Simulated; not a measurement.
Compare A (`BC(C)=S`) with its isomer B (`BSC=C`).

Gas-phase electronic energies from the program, PBE0-D4/def2-TZVP geometries. CCSD(T)/CBS is the MP2 limit (def2-TZVPP, def2-QZVPP) plus CCSD(T) − MP2 in def2-TZVPP, frozen cores. Functionals use def2-TZVPP. B3LYP here is the variant with VWN-RPA as its local correlation; programs differ in this. One conformer a species, not always the lowest. Close contacts that the SMILES don't draw, and that count in the energies: S···B 2.13 Å in `BC(C)=S`.

(1) Which isomer does CCSD(T)/CBS put lower? Give the gap. (Best estimate.)

(2) Give E(B) − E(A) in kJ/mol with B3LYP-D4, B3LYP, CCSD/def2-TZVPP, ωB97M-V, CCSD(T)/def2-SVP, MP2/def2-TZVPP, B2PLYP. (Estimate.)

(3) Does the order hold for the free energy at 298.15 K (harmonic terms from PBE0-D4)? (Estimate.)

Largest T1 diagnostic: 0.019.

Results:

(1) Computed: B, by 58.5 kJ/mol.

(2) The program gave: B3LYP-D4 -57.4, B3LYP -58.2, CCSD/def2-TZVPP -63.1, ωB97M-V -54.3, CCSD(T)/def2-SVP -53.2, MP2/def2-TZVPP -52.9, B2PLYP -56.1. None reverses the order clearly.

(3) The program gave: Yes: G(B) − G(A) = -57.9 kJ/mol, for one conformer each.

From r2SCAN to r2SCAN0 (25 % exact exchange), in def2-TZVPP and without D4, E(B) − E(A) moves by −4.5 kJ/mol. In def2-TZVPP, CCSD(T) changes the Hartree–Fock value by +24.4 kJ/mol (the triples alone add +5.5 kJ/mol) and MP2 changes it by +29.1 kJ/mol.

Wall times of runs on species here (9 atoms): CCSD(T)/def2-SVP single point (2 runs), 2.5 to 3 s each; B97M-V/def2-TZVPP single point (2 runs), 7 to 10 s each; MP2/def2-QZVPP single point (2 runs), 18 to 22 s each; PBE0-D4/def2-TZVP vibrational analysis (2 runs), 1.8 to 2.1 min each. They ran on 2 threads of AMD EPYC 7B13 or Arm Neoverse V1. The hosts were shared with other jobs. The program was a development build.
